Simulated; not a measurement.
Reactions of F₂H₅NO₂Si₂ (`O[SiH](O)N[SiH](F)F`).

Isolated molecules relaxed with PBE0-D4/def2-TZVP; ΔE leaves out vibrations. CCSD(T)/CBS adds triple-zeta CCSD(T) − MP2 to the extrapolated MP2 energy (def2 sets, frozen cores). This one scheme is used for every species. Functionals use def2-TZVPP. B3LYP here is the variant with VWN-RPA as its local correlation; programs differ in this. For Ge outer-core shells are correlated without core-valence functions, which leaves a few kJ/mol of doubt a bond. Scalar relativity is left out up to krypton. Each species was taken in one conformer, which may not be the lowest.

| reaction | CCSD(T)/CBS(def2) (kJ/mol) |
| --- | --- |
| `O[SiH](O)N[SiH](F)F` + `C[O][Al]([CH3])[F]` → `C[SiH](F)N[SiH](O)O` + `C[O][Al]([F])[F]` | ? |
| `O[SiH](O)N[SiH](F)F` + `CC(C)[SiH2]Cl` → `CC(C)[SiH](F)F` + `O[SiH](O)N[SiH2]Cl` | 11 |
| `O[SiH](O)N[SiH](F)F` + `CC#C[SiH3]` → `F[SiH](F)C#C[SiH3]` + `CN[SiH](O)O` | ? |
| `O[SiH](O)N[SiH](F)F` + `[SiH3]C#[C][GeH3]` → `O[SiH](O)C#C[SiH3]` + `F[SiH](F)[NH][GeH3]` | 47 |
| `O[SiH](O)N[SiH](F)F` + `O[SiH2]F` → `F[SiH2]O[SiH](F)F` + `N[SiH](O)O` | -52 |
| `O[SiH](O)N[SiH](F)F` + `BO[SiH](O)F` → `O[SiH](O)O[SiH](O)F` + `BN[SiH](F)F` | -62 |

Task: Fill in the missing values. (Best estimate.)

Result: the program gave: `O[SiH](O)N[SiH](F)F` + `C[O][Al]([CH3])[F]` → `C[SiH](F)N[SiH](O)O` + `C[O][Al]([F])[F]`: -20.0 kJ/mol; `O[SiH](O)N[SiH](F)F` + `CC#C[SiH3]` → `F[SiH](F)C#C[SiH3]` + `CN[SiH](O)O`: +111.0 kJ/mol.

Largest T1 diagnostic: 0.013, for `F[SiH](F)C#C[SiH3]`.

Wall times of runs on species here (6 to 15 atoms): PBE0-D4/def2-TZVPP single point (19 runs), 0.9 to 14 s each on 2 to 4 threads, plus one NVIDIA H100 GPU for 6 of the runs; PBE0-D4/def2-TZVP vibrational analysis (13 runs), 38 s to 3.6 min each on 2 to 4 threads, plus one NVIDIA H100 GPU for 2 of the runs. They ran on various AMD EPYC, Arm Neoverse and Intel Xeon processors (where recorded). Some hosts and some GPUs were shared, and the program was a development build.
